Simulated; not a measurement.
`N[SiH2]C(O)(F)F` + H–F → `OC(F)(F)F` + `N[SiH3]`  (substitution at a C–Si bond)

Calculated with an electronic-structure code (gas phase, PBE0-D4/def2-TZVP geometries, no zero-point term in ΔE). CCSD(T)/CBS adds triple-zeta CCSD(T) − MP2 to the extrapolated MP2 energy (def2 sets, frozen cores). This one scheme is used for every species. DFT in def2-TZVPP. B3LYP here is the variant with VWN-RPA as its local correlation; programs differ in this. One conformer a species, not always the lowest.

`N[SiH2]C(O)(F)F`:

```xyz
11

N     0.809    1.761   -0.061
Si   -0.060    0.580    0.810
C    -0.269   -1.098   -0.124
O    -0.944   -0.941   -1.287
F    -0.914   -2.016    0.667
F     0.953   -1.674   -0.376
H     1.808    1.681   -0.163
H     0.394    2.207   -0.863
H     0.676    0.238    2.049
H    -1.436    1.062    1.074
H    -1.017   -1.800   -1.726
```

H–F:

```xyz
2

F     0.457    0.045   -0.029
H    -0.457   -0.045    0.029
```

`OC(F)(F)F`:

Z-matrix (Å, degrees):
```
C
F 1 1.340
F 1 1.319 2 108.6
O 1 1.341 2 112.3 3 -120.0
F 1 1.340 2 106.5 3 116.8
H 4 0.964 1 109.1 2 -59.9
```

`N[SiH3]`:

```xyz
7

N    -0.920    0.231   -0.489
Si    0.563   -0.239    0.246
H    -0.920    0.953   -1.191
H    -1.759    0.274    0.066
H     1.551   -0.485   -0.836
H     1.170    0.751    1.186
H     0.315   -1.485    1.017
```

```csv
level,ΔE (kJ/mol),difference from CCSD(T)/CBS
PBE-D4,15.7,-4.7
r2SCAN-D4,2.9,-17.5
PBE0-D4,7.6,-12.8
B3LYP-D4,14.5,-5.9
ωB97X-V,4.8,-15.6
ωB97M-V,8.1,-12.3
B2PLYP,8.3,-12.1
PBE,9.9,-10.5
r2SCAN,1.2,-19.2
PBE0,2.5,-17.9
B3LYP,5.4,-15.0
HF/def2-TZVPP,-23.3,-43.7
MP2/def2-TZVPP,15.1,-5.3
SCS-MP2/def2-TZVPP,9.5,-10.9
CCSD/def2-TZVPP,5.3,-15.1
CCSD(T)/def2-TZVPP,8.7,-11.7
HF/def2-QZVPP,-22.8,-43.2
MP2/def2-QZVPP,22.1,1.7
SCS-MP2/def2-QZVPP,16.3,-4.1
HF/CBS(def2),-22.7,-43.1
MP2/CBS(def2),26.9,6.5
CCSD/CBS(def2),17.1,-3.3
CCSD(T)/CBS,20.4,0
```

Largest T1 diagnostic among the species: 0.012.

From PBE to PBE0 (25 % exact exchange), in def2-TZVPP and without D4, ΔE moves by −7.5 kJ/mol. The D4 term adds +9.1 kJ/mol with B3LYP and +5.2 kJ/mol with PBE0; it sums over pairs of atoms, weighted by their polarisabilities, and B3LYP, whose exchange is more repulsive, gets the larger term.

CCSD(T)/CBS has its own doubt, a few kJ/mol and more with outer-core shells, so smaller differences from it don't rank the levels.

Wall-clock times of runs on species here (2 to 11 atoms): PBE-D4/def2-TZVPP single point (4 runs), 0.2 to 2.7 s each; B3LYP-D4/def2-TZVPP single point (4 runs), 0.25 to 5.5 s each; B97M-V/def2-TZVPP single point (3 runs), 0.45 to 3.9 s each; PBE0-D4/def2-TZVP relaxation (4 runs), 0.76 to 38 s each; CCSD(T)/def2-TZVPP single point (4 runs), 0.25 s to 5.4 min each; CCSD(T)/def2-QZVPP single point (2 runs), 0.75 to 49 s each. They ran on 2 to 4 threads of Arm Neoverse V2 (where recorded). Some hosts were shared with other jobs. The program was a development build.
